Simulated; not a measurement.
Reactions of C2H6ClFSi (`C[Si](C)(F)Cl`).

Gas-phase electronic energies from the program, PBE0-D4/def2-TZVP geometries. CCSD(T)/CBS adds triple-zeta CCSD(T) − MP2 to the extrapolated MP2 energy (def2 sets, frozen cores). This one scheme is used for every species, atoms too. DFT in def2-TZVPP. B3LYP here is the variant with VWN-RPA as its local correlation; programs differ in this. Open shells (•) are unrestricted, without spin–orbit coupling. Spin–orbit coupling would lower the free atoms: a little for F. For Ge, Se outer-core shells are correlated without core-valence functions, so the limit isn't a true one: a few kJ/mol of doubt a bond, and 10 to 20 or more in all where bonds break to atoms. Scalar relativity is left out up to krypton. One conformer a species, not always the lowest.

```csv
reaction,ωB97M-V (kcal/mol),MP2/CBS(def2) (kcal/mol),B2PLYP (kcal/mol),B3LYP-D4 (kcal/mol)
`C[Si](C)(F)Cl` + H₂Se → `C[Si](C)(F)[SeH]` + HCl,12.3,10.8,12.4,11.8
`C[Si](C)(F)Cl` + `CCO` → `CCO[Si](C)(F)Cl` + CH₄,-28.0,-28.7,-28.6,-29.3
`C[Si](C)(F)Cl` + NH₃ → `C[Si](C)(N)F` + HCl,10.7,11.6,10.5,10.5
`C[Si](C)(F)Cl` + `N[CH2][GeH3]` → `CN[CH2][GeH3]` + `C[SiH](F)Cl`,19.8,19.8,18.6,18.8
`C[Si](C)(F)Cl` → `C[SiH](F)Cl` + `[CH2]` (triplet),118.5,120.7,114.6,115.6
`C[Si](C)(F)Cl` → F• + `C[Si](C)Cl`•,161.8,170.1,158.1,156.4
`C[Si](C)(F)Cl` + PH₃ → `C[Si](F)(P)Cl` + CH₄,-2.5,-3.9,-2.9,-3.8
`C[Si](C)(F)Cl` + H–F → `C[Si](F)(F)Cl` + CH₄,-35.8,-34.6,-37.4,-36.3
`C[Si](C)(F)Cl` + `C#N` → `C[Si](C)(F)C#N` + HCl,15.9,16.4,15.2,15.4
`C[Si](C)(F)Cl` + NH₃ → `C[Si](C)(N)Cl` + H–F,21.1,19.4,22.1,21.2
```

(1) Give the CCSD(T)/CBS values in the same order. (Estimate.)

Largest T1 diagnostic: 0.014, for `C#N`.

Answers

(1) The program gave: 11.0, -28.2, 10.6, 19.2, 117.3, 162.5, -3.3, -35.0, 15.6, 20.2 kcal/mol.

Wall-clock times of runs on species here (2 to 15 atoms): PBE0-D4/def2-TZVPP single point (21 runs), 0.15 to 4.6 s each on 2 to 4 threads, plus one NVIDIA H100 GPU for 2 of the runs; PBE0-D4/def2-TZVP vibrational analysis (19 runs), 1.2 s to 4.1 min each on 2 to 4 threads, plus one NVIDIA H100 GPU for one of the runs. They ran on various AMD EPYC, Arm Neoverse and Intel Xeon processors (where recorded). Some hosts and some GPUs were shared, so the times are rough. The program was a development build.
